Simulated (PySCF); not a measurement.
Here is a job for PySCF.
```python
from pyscf import gto, scf, dft, solvent

mol = gto.M(
    atom='''
Si    0.929818   -0.555206   -0.118271
O     2.448426   -0.042474   -0.412069
C    -0.225083    0.918044    0.234732
C    -1.619911    0.535868    0.723711
C    -2.401075   -0.260982   -0.311615
H     0.915887   -1.452693    1.043784
H     0.642269   -1.244924   -1.368553
H     2.907646    0.545710    0.180694
H     0.235199    1.565098    0.987937
H    -0.326238    1.528960   -0.665685
H    -2.179951    1.443604    0.968523
H    -1.534070   -0.052761    1.639849
H    -3.411979   -0.457357    0.039810
H    -1.912855   -1.211962   -0.508236
H    -2.464354    0.291422   -1.246752
''',
    basis='6-31g',
    charge=0,
    spin=0,
    verbose=4,
)

mf = dft.RKS(mol)
mf.xc = 'm062x'
mf = mf.PCM()
mf.with_solvent.method = 'SS(V)PE'
mf.with_solvent.eps = 78.3553
mf.kernel()
mf.analyze()
```

Problem. Give the dipole moment at the level M062X/6-31G, SS(V)PE(water) in PySCF.

Solution. 2.85 D

Problem. Give the HOMO energy at the level M062X/6-31G, SS(V)PE(water).

Solution. -9.04 eV

Problem. Predict the HOMO-LUMO gap from M062X/6-31G, SS(V)PE(water).

Solution. 10.73 eV

Problem. What total energy does M062X/6-31G, SS(V)PE(water) give?

Solution. -484.8573 Eh

Problem. What is the computed number of basis functions (M062X/6-31G, SS(V)PE(water))?

Solution. 69

Problem. Roughly what does it cost on one core?

Solution. roughly 27 core-seconds.
